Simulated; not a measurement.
A set of 12 reactions (hydrogenolysis), with CCSD(T)/CBS values in kJ/mol:

```tsv
reaction	ΔE
`C[SiH2][GaH2]` + H₂ → `[SiH3][GaH2]` + CH₄	-31.0
`C[Se][SiH2]S` + H₂ → `C[Se][SiH3]` + H₂S	47.4
`O=CB(F)[SiH3]` + H₂ → `O=CB[SiH3]` + H–F	106.8
`NP(O)O` + H₂ → `OPO` + NH₃	12.6
`[NH2][Ge][OH]` + H₂ → `[OH][GeH]` + NH₃	62.0
`N=COC[SeH]` + H₂ → `COC=N` + H₂Se	-81.7
`[Br][Zn][Br]` + H₂ → `[ZnH][Br]` + HBr	127.5
`C[CH2][Ge][NH2]` + H₂ → `C[CH2][GeH]` + NH₃	66.4
`FC(F)OC(F)F` + H₂ → `FCOC(F)F` + H–F	-69.1
`B[NH][GaH][F]` + H₂ → `B[NH][GaH2]` + H–F	75.5
`CO[SiH](Cl)I` + H₂ → `Cl[SiH2]I` + CH₃OH	88.0
`CCN(C)BCl` + H₂ → `BN(C)CC` + HCl	73.4
```

Isolated molecules relaxed with PBE0-D4/def2-TZVP; ΔE leaves out vibrations. CBS: MP2 limit from def2 TZ/QZ plus the TZ coupled-cluster correction, frozen cores. This one scheme is used for every species. Functionals use def2-TZVPP. B3LYP here is the variant with VWN-RPA as its local correlation; programs differ in this. Elements past krypton have def2 core potentials. For Br, Ga, Ge, I, Se outer-core shells are correlated without core-valence functions, which leaves a few kJ/mol of doubt a bond. Scalar relativity is left out up to krypton. One conformer a species, not always the lowest.

Problem. Give the mean, mean absolute and largest difference (level minus CCSD(T)/CBS, kJ/mol) for: r2SCAN-D4, ωB97X-V, ωB97M-V, B2PLYP, PBE, r2SCAN, PBE0, B3LYP, MP2/def2-TZVPP, CCSD/def2-TZVPP, HF/def2-QZVPP, HF/CBS(def2), MP2/CBS(def2), CCSD/CBS(def2). (Best estimate.)

Solution. Computed: 
```
          level   mean  mean absolute  largest
      r2SCAN-D4    3.9            6.2     21.4
        ωB97X-V   -0.5            5.4     15.5
        ωB97M-V    0.1            4.6     14.5
         B2PLYP   -2.4            5.5    -13.3
            PBE   -4.2            6.9    -21.8
         r2SCAN    2.7            5.6     21.0
           PBE0   -6.2            7.9    -15.8
          B3LYP   -6.9            9.9    -18.5
 MP2/def2-TZVPP    4.1            5.4      8.7
CCSD/def2-TZVPP   -5.8            7.3    -15.7
  HF/def2-QZVPP  -12.2           17.4    -30.5
   HF/CBS(def2)  -12.2           17.5    -30.5
  MP2/CBS(def2)    6.3            7.3     11.2
 CCSD/CBS(def2)   -3.6            4.0     -6.8
```

The largest T1 diagnostic in the set is 0.021, for `O=CB[SiH3]` (customary mark 0.02).

CCSD(T)/CBS is a level of theory with its own doubt, and the functionals carry their triple-zeta basis error, so these figures describe this set and don't rank the functionals.

Wall times of runs on species here (2 to 15 atoms): PBE0-D4/def2-TZVPP single point (33 runs), 0.05 to 20 s each on 2 to 4 threads, plus one NVIDIA H100 GPU for one of the runs; wB97X-V/def2-TZVPP single point (33 runs), 0.15 to 21 s each on 2 to 4 threads, plus one NVIDIA H100 GPU for one of the runs; PBE0-D4/def2-TZVP relaxation (33 runs), 0.15 s to 7.2 min each on 2 to 4 threads, plus one NVIDIA H100 GPU for one of the runs; PBE0-D4/def2-TZVP vibrational analysis (29 runs), 0.15 s to 17 min each on 2 to 4 threads. They ran on various AMD EPYC, Arm Neoverse and Intel Xeon processors (where recorded). Some hosts and some GPUs were shared, so the times are rough. The program was a development build.
